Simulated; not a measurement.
Gas-phase electronic energies from the program, PBE0-D4/def2-TZVP geometries. CBS: MP2 limit from def2 TZ/QZ plus the TZ coupled-cluster correction, frozen cores. Functionals use def2-TZVPP. B3LYP here is the variant with VWN-RPA as its local correlation; programs differ in this. def2 core potentials past Kr. For Sn outer-core shells are correlated without core-valence functions, which leaves a few kJ/mol of doubt a bond. Each species was taken in one conformer, which may not be the lowest. Close contacts that the SMILES don't draw, and that count in the energies: S···Al 2.56 Å in `[CH3][AlH][O]CS`.

Consider the cleavage of the Al–Sn bond: `[CH3][AlH][SnH2][SiH3]` + `OCS` → `[CH3][AlH][O]CS` + `[SiH3][SnH3]`.

`[CH3][AlH][SnH2][SiH3]`:

Z-matrix (Å, degrees):
```
C
Al 1 1.951
H 1 1.096 2 110.3
H 1 1.092 2 113.7 3 121.6
H 1 1.096 2 110.2 3 -117.0
Sn 2 2.663 1 120.9 3 -122.5
H 2 1.592 1 119.5 3 57.6
Si 6 2.567 2 113.0 1 -0.5
H 6 1.716 2 111.8 1 120.7
H 6 1.716 2 111.9 1 -121.7
H 8 1.488 6 112.4 2 -179.9
H 8 1.489 6 109.9 2 59.4
H 8 1.489 6 110.1 2 -59.2
```

`OCS`:

```xyz
7

O    -0.985    0.341   -0.677
C     0.125    0.293    0.183
S     1.359   -0.848   -0.442
H    -1.640    0.930   -0.290
H     0.646    1.257    0.239
H    -0.161   -0.004    1.197
H     0.656   -1.969   -0.211
```

`[CH3][AlH][O]CS`:

Cartesian coordinates in Å:
```
C 1.585 -0.995 0.924
Al -0.007 0.129 0.919
O -1.417 -0.447 0.009
C -1.667 0.465 -0.964
S -0.125 1.521 -1.220
H 2.490 -0.398 1.073
H 1.547 -1.719 1.745
H 1.702 -1.562 -0.003
H -0.324 1.176 2.072
H -1.912 0.021 -1.934
H -2.429 1.212 -0.704
H 0.556 0.596 -1.919
```

`[SiH3][SnH3]`:

```xyz
8

Si   -0.523   -1.206   -0.021
Sn    0.496    1.142    0.020
H    -1.808   -1.220    0.726
H     0.407   -2.180    0.609
H    -0.780   -1.629   -1.423
H    -0.557    2.270   -0.713
H     1.980    1.174   -0.824
H     0.785    1.650    1.625
```

```tsv
level	ΔE (eV)
B2PLYP	-1.25
r2SCAN	-1.33
B3LYP	-1.20
MP2/def2-QZVPP	-1.24
```

(1) What does CCSD(T)/CBS give? (Best estimate.)

Largest T1 diagnostic among the species: 0.013.

Answers

(1) Computed: -1.18 eV. The listed levels differ from it by -0.07, -0.15, -0.02, -0.06 eV.

In def2-TZVPP, CCSD(T) changes the Hartree–Fock value by −0.07 eV (the triples alone add −0.03 eV) and MP2 changes it by −0.09 eV. The D4 term adds −0.06 eV with B3LYP and −0.03 eV with PBE0; it sums over pairs of atoms, weighted by their polarisabilities, and B3LYP, whose exchange is more repulsive, gets the larger term.

CCSD(T)/CBS has its own doubt, a few kJ/mol and more with outer-core shells, so smaller differences from it don't rank the levels.

Wall times of runs on species here (7 to 13 atoms): PBE0-D4/def2-TZVPP single point (4 runs), 1.2 to 7.5 s each; MP2/def2-QZVPP single point (4 runs), 7.5 to 45 s each; PBE0-D4/def2-TZVP relaxation (4 runs), 11 s to 3.6 min each; PBE0-D4/def2-TZVP vibrational analysis (3 runs), 35 s to 3.3 min each; CCSD(T)/def2-TZVPP single point (4 runs), 12 s to 5.9 min each. They ran on 2 to 4 threads of various Arm Neoverse and Intel Xeon processors (where recorded). Some hosts were shared, so the times are rough. The program was a development build.
